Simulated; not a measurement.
The numbers below are computed, except where a source is named.
Pu+, configuration [Hg] 5f6 6p4 7s1 6d2 (not the ground configuration).

Level of theory: scalar-relativistic Kohn-Sham, PBEsol, spin-unpolarised, spherical densities, point nucleus (a radial shooting solver on a logarithmic mesh with Libxc functionals).

Energy parts (hartree):
| part | energy |
|---|---|
| total | -29562.0360 |
| kinetic | 35149.4349 |
| electron-nucleus | -75164.0451 |
| Hartree | 10935.9563 |
| exchange-correlation | -483.3821 |

Orbitals (lengths in bohr, moments of r in powers of bohr; <r^-3> diverges for s and p1/2; r(90%) holds 90 % of the orbital's charge):
| orbital | occ. | eigenvalue (hartree) | <1/r> | <r^2> | <r^-3> | r(90%) |
|---|---|---|---|---|---|---|
| 1s | 2 | -4497.499 | 128.0 | 0.0002456 | - | 0.0245 |
| 2s | 2 | -848.1617 | 30.16 | 0.003661 | - | 0.0867 |
| 2p | 6 | -698.7089 | 24.82 | 0.003317 | 52110 | 0.0851 |
| 3s | 2 | -215.8808 | 11.09 | 0.02346 | - | 0.210 |
| 3p | 6 | -174.6450 | 9.596 | 0.02541 | 12750 | 0.221 |
| 3d | 10 | -140.2080 | 8.881 | 0.02119 | 1388 | 0.208 |
| 4s | 2 | -55.94764 | 4.845 | 0.1078 | - | 0.442 |
| 4p | 6 | -42.49956 | 4.232 | 0.1267 | 3390 | 0.482 |
| 4d | 10 | -29.42711 | 3.823 | 0.1379 | 337.8 | 0.512 |
| 4f | 14 | -15.71498 | 3.483 | 0.1354 | 76.22 | 0.526 |
| 5s | 2 | -12.80474 | 2.202 | 0.4562 | - | 0.901 |
| 5p | 6 | -8.60085 | 1.890 | 0.5833 | 823.3 | 1.03 |
| 5d | 10 | -4.30231 | 1.573 | 0.8072 | 67.27 | 1.23 |
| 5f | 6 | -0.46063 | 1.004 | 2.188 | 6.880 | 2.15 |
| 6s | 2 | -2.19459 | 0.9408 | 2.199 | - | 1.99 |
| 6p | 4 | -1.18858 | 0.7441 | 3.388 | 132.5 | 2.50 |
| 6d | 2 | -0.32563 | 0.4600 | 8.872 | 5.100 | 4.21 |
| 7s | 1 | -0.37608 | 0.3549 | 13.97 | - | 5.07 |
| 7p | 0 | -0.20834 | 0.2620 | 25.30 | 14.89 | 6.87 |

The highest occupied level is 6d at -8.861 eV. Summed over all electrons, <r^2> = 79.97 bohr^2, which gives a Langevin (diamagnetic) susceptibility term of -63.3 x 10^-6 cm^3/mol. The density falls to 0.001 e/bohr^3 at r = 4.78 bohr.

The run behind this took 0.18 s (wall time) on one thread (processor not recorded).
